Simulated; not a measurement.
Results of a calculation; reference values are marked as such.
All-electron atom: the francium ion Fr50+ in [Kr] 4d1. Code: a radial shooting solver on a logarithmic mesh with Libxc functionals. Model: Dirac Kohn-Sham, PBE, spin-unpolarised, spherical densities, finite nucleus; open shells fill j = l - 1/2 first; Fermi nuclear charge, rms radius 5.6951 fm.

Spin-orbit splittings of the eigenvalues, e(l+1/2) - e(l-1/2), with zeta = 2 splitting/(2l+1) and mean radii in bohr:

shell  occ.  splitting (eV)  zeta (eV)  <r> j=l-1/2  <r> j=l+1/2
2p        6            2912       1942      0.05007      0.05960
3p        6           681.8      454.5       0.1485       0.1649
3d       10           143.6      57.44       0.1424       0.1472
4p        6           223.9      149.3       0.3131       0.3371
4d        1           47.12      18.85       0.3236       0.3302

Time and hardware: the calculation behind this took 0.1 s of wall time on one thread (processor not recorded).
